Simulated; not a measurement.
A made-up structure of CH5BOSi, singlet:

```
9
angstrom
O 0.1623 2.1634 -1.2797
B 0.5049 1.1577 -0.5078
C 0.8236 0.0442 0.2478
Si -0.4524 -1.2655 0.3875
H -0.2869 2.8990 -0.8522
H 1.7792 -0.0704 0.7465
H 0.5427 2.6183 -2.0473
H 0.0013 -2.5756 -0.1598
H -0.8728 -1.5113 1.7969
```

It is relaxed with PBE-D4/def2-SVP and then PBE0-D4/def2-TZVP. Atoms count as bonded within 1.22 times the sum of their covalent radii (H–H: 0.88 Å). The end point is not checked to be a true minimum.

**Question.** Does its bonding change? (Judge from chemistry; the calculation decides.)

**Answer.** By the calculation: Yes. Formed: B2–Si4; broken: none.

Where it ends: The first stage lowers the energy by 3.56 eV in 14 steps. It ends as CH₅BOSi ([OH2][B]1[CH][SiH2]1):
O1  (0.098, 1.968, -1.301)
B2  (0.246, 0.666, -0.484)
C3  (1.293, 0.051, 0.210)
Si4  (-0.277, -0.929, 0.346)
H5  (-0.791, 2.342, -1.232)
H6  (2.322, 0.010, 0.534)
H7  (0.764, 2.625, -1.046)
H8  (-0.436, -2.248, -0.337)
H9  (-1.017, -1.026, 1.641)
(Å)

Labels in which every atom is bracketed show which atoms are joined, not bond orders.

For scale, one of the runs: PBE0-D4/def2-TZVP relaxation, 160 basis functions, launched by `dft run in.yaml --threads 2 --pin off --events-out ev --progress --plain --max-ram 4352MiB`. Hardware: 2 CPU threads of an Arm Neoverse V2, shared host. Wall time about 25 s.
